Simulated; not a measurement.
Compare A (`OC1[SiH2][Si]1(F)F`) with its isomer B (`FC1(F)O[SiH2][SiH2]1`).

Calculated with an electronic-structure code (gas phase, PBE0-D4/def2-TZVP geometries, no zero-point term in ΔE). CCSD(T)/CBS adds triple-zeta CCSD(T) − MP2 to the extrapolated MP2 energy (def2 sets, frozen cores). DFT in def2-TZVPP. B3LYP here is the variant with VWN-RPA as its local correlation; programs differ in this. Each species was taken in one conformer, which may not be the lowest.

Which is lower in electronic energy at CCSD(T)/CBS, and by how much? (An estimate is asked.)

The program gave: A, by 40.7 kcal/mol.

Give E(B) − E(A) in kcal/mol with HF/def2-TZVPP, PBE-D4, MP2/def2-TZVPP, CCSD(T)/def2-TZVPP, B3LYP-D4, PBE0-D4, r2SCAN-D4. (An estimate is asked.)

Computed: HF/def2-TZVPP 34.0, PBE-D4 36.7, MP2/def2-TZVPP 41.9, CCSD(T)/def2-TZVPP 38.3, B3LYP-D4 37.7, PBE0-D4 37.0, r2SCAN-D4 37.8. None reverses the order clearly.

Largest T1 diagnostic: 0.014.

In def2-TZVPP, CCSD(T) changes the Hartree–Fock value by +4.3 kcal/mol (the triples alone add −0.1 kcal/mol) and MP2 changes it by +7.9 kcal/mol.

Wall times of runs on species here (10 atoms): PBE-D4/def2-TZVPP single point (2 runs), 2.3 to 2.9 s each; CCSD(T)/def2-TZVPP single point (2 runs), 3.9 to 5 min each. They ran on 4 threads of Arm Neoverse V1 or Arm Neoverse V2. The hosts were shared, and the program was a development build.
